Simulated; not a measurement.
Consider the formal exchange of groups at the Sn–C bond: `C[C](F)(Cl)[SnH3]` + `CC(O)Cl` → `C[CH](O)[SnH3]` + `CC(F)(Cl)Cl`.

Gas-phase electronic energies from the program, PBE0-D4/def2-TZVP geometries. CCSD(T)/CBS adds triple-zeta CCSD(T) − MP2 to the extrapolated MP2 energy (def2 sets, frozen cores). DFT in def2-TZVPP. def2 core potentials past Kr. For Sn outer-core shells are correlated without core-valence functions, which leaves a few kJ/mol of doubt a bond. One conformer a species, not always the lowest.

```csv
level,ΔE (kcal/mol)
PBE-D4,7.8
r2SCAN-D4,8.1
ωB97X-V,7.4
B2PLYP,7.7
PBE,7.8
r2SCAN,8.1
MP2/def2-TZVPP,6.6
CCSD/CBS(def2),7.2
```

(1) What does CCSD(T)/CBS give? (Estimate.)

Largest T1 diagnostic among the species: 0.012.

Answers

(1) Computed: +7.3 kcal/mol. The listed levels differ from it by 0.5, 0.8, 0.1, 0.4, 0.5, 0.8, -0.7, -0.1 kcal/mol.

In def2-TZVPP, CCSD(T) changes the Hartree–Fock value by −1.4 kcal/mol (the triples alone add +0.1 kcal/mol) and MP2 changes it by −1.9 kcal/mol.

CCSD(T)/CBS has its own doubt, a few kJ/mol and more with outer-core shells, so smaller differences from it don't rank the levels.

Wall times of runs on species here (8 to 12 atoms): PBE-D4/def2-TZVPP single point (4 runs), 1.1 to 4.7 s each; PBE0-D4/def2-TZVP vibrational analysis (2 runs), 52 s to 3.3 min each. They ran on 2 to 4 threads of various AMD EPYC, Arm Neoverse and Intel Xeon processors. The hosts were shared, so the times are rough. The program was a development build.
